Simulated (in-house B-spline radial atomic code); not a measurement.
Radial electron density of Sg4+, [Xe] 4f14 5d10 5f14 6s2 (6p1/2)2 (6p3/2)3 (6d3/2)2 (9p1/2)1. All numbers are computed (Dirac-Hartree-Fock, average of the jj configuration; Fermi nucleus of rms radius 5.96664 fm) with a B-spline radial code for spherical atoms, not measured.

Columns: r (bohr), 4πr²n(r) (electrons per bohr), bar.

```
0.000189    6.218 #
0.000243    8.926 ##
0.000313    12.62 ###
0.000403    17.57 ####
0.000519    24.16 #####
0.000669    32.81 #######
0.000861     43.9 #########
 0.00111    57.99 ############
 0.00143    75.18 ################
 0.00184    95.33 ####################
 0.00237    117.8 #########################
 0.00305    140.9 ##############################
 0.00393    161.8 ##################################
 0.00506    176.7 #####################################
 0.00652      182 ######################################
 0.00839    176.6 #####################################
  0.0108    164.3 ##################################
  0.0139      155 ################################
  0.0179    160.6 ##################################
  0.0231      184 #######################################
  0.0297    208.1 ############################################
  0.0383    208.4 ############################################
  0.0493    184.5 #######################################
  0.0635    175.6 #####################################
  0.0818    201.7 ##########################################
   0.105      210 ############################################
   0.136    165.6 ###################################
   0.175    144.1 ##############################
   0.225    163.4 ##################################
    0.29    134.3 ############################
   0.374    75.85 ################
   0.481    62.12 #############
    0.62    59.87 #############
   0.798    42.05 #########
    1.03    24.79 #####
    1.32    13.36 ###
     1.7    5.628 #
     2.2    1.695 
    2.83   0.3358 
    3.64   0.1002 
    4.69  0.07808 
    6.04  0.01176 
    7.78   0.2025 
      10   0.1321 
    12.9  0.01415 
    16.6 0.0002397 
    21.4 4.172e-07 
    27.6 1.28e-10
```

On this grid the curve has 5 maxima, near 0.00652, 0.0383, 0.105, 0.225, 7.78 bohr.

The 6p3/2 radial function P(r) = rR(r), positive near the nucleus, with its small component Q(r) (sign convention: Q ≈ (P' + κP/r)/2c):

```
r (bohr)         P           Q
0.000669  0.001132  -0.0002284
 0.00111  0.002812  -0.0005686
 0.00184  0.006861   -0.001392
 0.00305    0.0163   -0.003328
 0.00506   0.03706   -0.007654
 0.00839   0.07793    -0.01647
  0.0139    0.1428    -0.03168
  0.0231    0.2013     -0.0504
  0.0383    0.1439    -0.05522
  0.0635   -0.1216    -0.02101
   0.105   -0.2586     0.02903
   0.175    0.2216     0.01344
    0.29    0.1922    -0.02332
   0.481    -0.557    0.006736
   0.798    0.3118    0.009461
    1.32     1.016   -0.006498
     2.2    0.3982   -0.003537
    3.64   0.02912  -0.0002721
```

Cost: the run behind this took 3.3 s (wall time) on one thread (processor not recorded).
